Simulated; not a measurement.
Spin states of RbI, started from a rough parent molecule geometry. Each multiplicity (1, 3) was relaxed separately, from its own r2SCANh/def2-TZVP with def2 ECPs geometry; that of the singlet:

```xyz
2

Rb    -1.0770    -0.7855    -0.9267
I      1.0770     0.7855     0.9267
```

Charge 0. Energies are electronic, without zero-point terms. Runs at multiplicity 5 are not shown (unconverged, doubtful or too high), so this orders the listed states alone. The multiplicity alone is fixed; the spatial state is the one that the search reached.

Results with frozen-core MP2/def2-TZVP with def2 ECPs (restricted for the singlet, unrestricted otherwise):

```csv
state,ΔE (kcal/mol),<S²> of the reference,point group,bonding,Hessian
singlet,0.0,0.00,C∞v,same bonds,minimum
triplet,79.1,2.01,C∞v,separated Rb + I (closest contact Rb···I 5.1 Å),minimum
```

- singlet: Bonds (Å): Rb1–I2 3.247.
- triplet: Shortest distance (Å): Rb1···I2 5.10.

Spin–orbit coupling is left out, which matters for heavy atoms.
triplet: Which piece holds the spin is not read from the run.
